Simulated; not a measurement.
Rn XLIV, configuration [Kr] 4d6 6f1 (not the ground configuration).

All-electron calculation, scalar-relativistic Kohn-Sham, BLYP, spin-polarised, spherical densities, finite nucleus; open shells are filled with parallel spins first (spin-orbit coupling, left out, can overturn this in heavy ions); Fermi nuclear charge, rms radius 5.6915 fm. Program: a radial shooting solver on a logarithmic mesh with Libxc functionals.

Energy parts (eV):
part                       energy
total                  -607100.48
kinetic                 700501.54
electron-nucleus      -1433248.68
Hartree                 134844.32
exchange-correlation     -9197.66

Orbitals (lengths in bohr, moments of r in powers of bohr):
orbital  occ.  eigenvalue (eV)      <r>
1s up       1        -100584.5  0.01504
1s down     1        -100584.4  0.01504
2s up       1        -19978.20  0.06325
2s down     1        -19972.85  0.06324
2p up       3        -17256.25  0.05798
2p down     3        -17251.75  0.05798
3s up       1        -6385.295   0.1619
3s down     1        -6382.241   0.1618
3p up       3        -5612.060   0.1642
3p down     3        -5608.717   0.1641
3d up       5        -4884.519   0.1486
3d down     5        -4879.756   0.1485
4s up       1        -2820.357   0.3304
4s down     1        -2807.560   0.3305
4p up       3        -2540.290   0.3446
4p down     3        -2527.740   0.3449
4d up       5        -2253.677   0.3439
4d down     1        -2241.158   0.3444
6f up       1        -805.7118   0.9708

The highest occupied level is 6f up at -805.71 eV. The electron density at the nucleus is 4.096e+06 e/bohr^3 (large components only). The spin density at the nucleus is -78.22 e/bohr^3 (1s -8.29, 2s -75.69, 3s -7.66, 4s 13.43). Summed over all electrons, <r^2> = 3.471 bohr^2, which gives a Langevin (diamagnetic) susceptibility term of -2.75 x 10^-6 cm^3/mol. The density falls to 0.001 e/bohr^3 at r = 1.77 bohr. Spin moment in Bohr magnetons: 5.

Timing: the run behind this took 0.27 s on one thread (processor not recorded).
